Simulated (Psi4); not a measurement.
H3F2GaS (SMILES S.[F][GaH][F]), singlet, at the geometry of the source list; R2SCAN/6-31G** (Psi4 1.11).

Psi4 was given this input:
```
memory 2 GB

molecule {
0 1
  Ga    0.21930000   -0.59790000   -0.80100000
  H    -0.05470000   -2.07680000   -0.73160000
  F     1.74600000   -0.03750000   -0.10290000
  F    -0.31900000    0.31540000   -2.18730000
  S    -1.07140000    0.72160000    0.98820000
  H    -0.44180000    0.06910000    1.96840000
  H    -0.07840000    1.60630000    0.86610000
}

set basis 6-31g**

energy('r2scan')
print_variables()
```

It wrote (shortened):

```
   => Loading Basis Set <=

    Name: 6-31G**
    Role: ORBITAL
    Keyword: BASIS

         ---------------------------------------------------------
                                   SCF
               by Justin Turney, Rob Parrish, Andy Simmonett
                          and Daniel G. A. Smith
                              RKS Reference
         ---------------------------------------------------------

  ==> Geometry <==

    Molecular point group: c1
    Full point group: C1

    Geometry (in Angstrom), charge = 0, multiplicity = 1:

       Center              X                  Y                   Z               Mass
    ------------   -----------------  -----------------  -----------------  -----------------
         GA           0.167214797533    -0.504434439094    -0.342950949468    68.925573500000
         H           -0.106785202467    -1.983334439094    -0.273550949468     1.007825032230
         F            1.693914797533     0.055965560906     0.355149050532    18.998403162730
         F           -0.371085202467     0.408865560906    -1.729250949468    18.998403162730
         S           -1.123485202467     0.815065560906     1.446249050532    31.972071174400
         H           -0.493885202467     0.162565560906     2.426449050532     1.007825032230
         H           -0.130485202467     1.699765560906     1.324149050532     1.007825032230

  Running in c1 symmetry.

  Rotational constants: A =      0.15452  B =      0.08135  C =      0.06366 [cm^-1]
  Rotational constants: A =   4632.35670  B =   2438.72256  C =   1908.48253 [MHz]
  Nuclear repulsion =  379.728055258194786

  Charge       = 0
  Multiplicity = 1
  Electrons    = 68
  Nalpha       = 34
  Nbeta        = 34

  ==> Algorithm <==

  SCF Algorithm Type is DF.
  DIIS enabled.
  MOM disabled.
  Fractional occupation disabled.
  Guess Type is SAD.
  Energy threshold   = 1.00e-06
  Density threshold  = 1.00e-06
  Integral threshold = 1.00e-12

  ==> Primary Basis <==

  Basis Set: 6-31G**
    Blend: 6-31G**
    Number of shells: 41
    Number of basis functions: 99
    Number of Cartesian functions: 99
    Spherical Harmonics?: false
    Max angular momentum: 2

  ==> DFT Potential <==

   => LibXC <=

    Version 7.1.2
    S. Lehtola, C. Steigemann, M. J. T. Oliveira, and M. A. L. Marques,  SoftwareX 7, 1–5 (2018) (10.1016/j.softx.2017.11.002)

   => Composite Functional: R2SCAN <=

    r2SCAN Meta-GGA XC Functional  (0.1021/acs.jpclett.0c02405)
[...]
   @DF-RKS iter   6: -2524.20080613703249   -6.36643e-03   4.65371e-04 DIIS/ADIIS
   @DF-RKS iter   7: -2524.20144936970974   -6.43233e-04   9.86054e-05 DIIS
   @DF-RKS iter   8: -2524.20149719825440   -4.78285e-05   2.48297e-05 DIIS
   @DF-RKS iter   9: -2524.20149944272407   -2.24447e-06   1.03940e-05 DIIS
   @DF-RKS iter  10: -2524.20149977453093   -3.31807e-07   2.41437e-06 DIIS
   @DF-RKS iter  11: -2524.20149979895723   -2.44263e-08   3.53307e-07 DIIS
  Energy and wave function converged.

  ==> Post-Iterations <==

   Electrons on quadrature grid:
      Ntotal   =   68.0000407295 ; deviation = 4.073e-05

    Orbital Energies [Eh]
    ---------------------

    Doubly Occupied:

[...]
      34A     -0.282963

    Virtual:

[...]
    Final Occupation by Irrep:
              A
    DOCC [    34 ]
    NA   [    34 ]
    NB   [    34 ]

  @DF-RKS Final Energy: -2524.20149979895723

   => Energetics <=

    Nuclear Repulsion Energy =            379.7280552581947859
    One-Electron Energy =               -4272.6488414859450131
    Two-Electron Energy =                1491.4714323000682725
    DFT Exchange-Correlation Energy =    -122.7521458712754168
    Empirical Dispersion Energy =           0.0000000000000000
    VV10 Nonlocal Energy =                  0.0000000000000000
    Total Energy =                      -2524.2014997989572294

Computation Completed

Properties will be evaluated at   0.000000,   0.000000,   0.000000 [a0]

Properties computed using the SCF density matrix

 Multipole Moments:

 ------------------------------------------------------------------------------------
     Multipole            Electronic (a.u.)      Nuclear  (a.u.)        Total (a.u.)
 ------------------------------------------------------------------------------------

 L = 1.  Multiply by 2.5417464519 to convert [e a0] to [Debye]
 Dipole X            :          2.4016668           -3.0571871           -0.6555203
 Dipole Y            :         -2.6480062            2.7704484            0.1224421
 Dipole Z            :         -5.3454555            6.8382299            1.4927744
 Magnitude           :                                                    1.6349539

 ------------------------------------------------------------------------------------

  Variable Map:
  ----------------------------------------------------------------------------
[...]
  Array Variable Map:
  ----------------------------------------------------------------------------
[...]
[...]
```
